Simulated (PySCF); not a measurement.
This PySCF input asks for the NMR shieldings of `C([C]([GeH2][C]#[C][GeH2][CH3])=O)=O`, C₅H₈Ge₂O₂; the geometry comes from GFN2-xTB.

```python
import basis_set_exchange as bse
import numpy as np
from pyscf import gto, dft
from pyscf.prop import nmr

atoms = """
C     2.948961   -0.346664    1.534358
Ge    2.746718    0.652373   -0.143418
C     0.944426    0.533573   -0.751441
C    -0.199779    0.434328   -1.137297
Ge   -2.004760    0.301312   -1.702277
C    -3.165852    0.226219   -0.068023
O    -3.971672    1.045625    0.281292
C    -2.874530   -1.038883    0.711742
O    -2.096386   -1.831181    0.258805
H     2.651555   -1.383051    1.393923
H     2.320846    0.083838    2.310649
H     3.980165   -0.327130    1.878122
H     3.051166    2.113526    0.020370
H     3.610051    0.109609   -1.244004
H    -2.373265    1.534061   -2.472923
H    -2.182310   -0.915765   -2.555365
H    -3.392332   -1.179759    1.675579
"""
names = dict.fromkeys(["C", "Ge", "O", "H"], "pcSseg-1")
basis = {el: gto.basis.parse(bse.get_basis(n, elements=[el], fmt="nwchem")) for el, n in names.items()}
mol = gto.M(atom=atoms, basis=basis, charge=0, verbose=0)
mf = dft.RKS(mol, xc="PBE0")
mf.grids.level = 2
mf.grids.alignment = dft.numint.BLKSIZE   # the property module wants whole blocks of grid points
mf.conv_tol = 1e-9
mf.kernel()

calc = nmr.RKS(mf)   # GIAO
C = mf.mo_coeff
Co = C[:, mf.mo_occ > 0]
resp = mf.gen_response(singlet=True, hermi=2)
def vind(x):   # induced exchange potential for any number of trial vectors
    d = np.einsum("pi,xij,qj->xpq", C, 2 * x.reshape(-1, C.shape[1], Co.shape[1]), Co, optimize=True)
    return np.einsum("xpq,pi,qj->xij", resp(d - d.transpose(0, 2, 1)), C, Co, optimize=True).ravel()
mo1, _ = nmr.rhf.solve_mo1(calc, with_cphf=vind)
sigma = calc.kernel(mo1)
for i, s in enumerate(sigma):   # ppm
    w = np.linalg.eigvalsh((s + s.T) / 2)
    print("%2d %-2s iso %8.1f  s11 %8.1f  s22 %8.1f  s33 %8.1f" % (i, mol.atom_pure_symbol(i), w.mean(), *w))
```

Task: Give the expected output.

Result: 
```
 0 C  iso    191.6  s11    185.5  s22    192.3  s33    197.0
 1 Ge iso   1528.2  s11   1458.0  s22   1510.0  s33   1616.6
 2 C  iso     66.6  s11    -34.1  s22    -30.4  s33    264.1
 3 C  iso     76.2  s11    -23.7  s22    -15.9  s33    268.2
 4 Ge iso   1575.5  s11   1506.8  s22   1578.4  s33   1641.3
 5 C  iso    -48.7  s11   -152.7  s22    -50.9  s33     57.6
 6 O  iso   -542.0  s11  -1461.5  s22   -502.9  s33    338.3
 7 C  iso     -5.6  s11   -113.5  s22     17.8  s33     78.9
 8 O  iso   -390.9  s11   -997.4  s22   -541.9  s33    366.6
 9 H  iso     31.1  s11     26.0  s22     28.7  s33     38.6
10 H  iso     31.2  s11     26.3  s22     28.7  s33     38.7
11 H  iso     31.5  s11     26.1  s22     27.7  s33     40.6
12 H  iso     27.5  s11     20.5  s22     22.8  s33     39.2
13 H  iso     27.5  s11     20.5  s22     22.7  s33     39.1
14 H  iso     27.7  s11     21.3  s22     22.9  s33     39.1
15 H  iso     26.6  s11     20.4  s22     22.1  s33     37.4
16 H  iso     22.7  s11     21.6  s22     22.5  s33     24.1
```

These numbers come from an equivalent density-fitted implementation of the same equations, which agrees with the script to about 0.01 ppm for H and up to a few tenths of a ppm for heavy atoms, so last digits may differ.

Relativistic effects, spin–orbit coupling among them, are left out; they matter for Ge and for the light atoms bonded to it.

Size and cost of the density-fitted run: 241 basis functions, 2.6 min wall time on 1 thread of an Intel Xeon, shared host; peak memory 1.1 GiB.
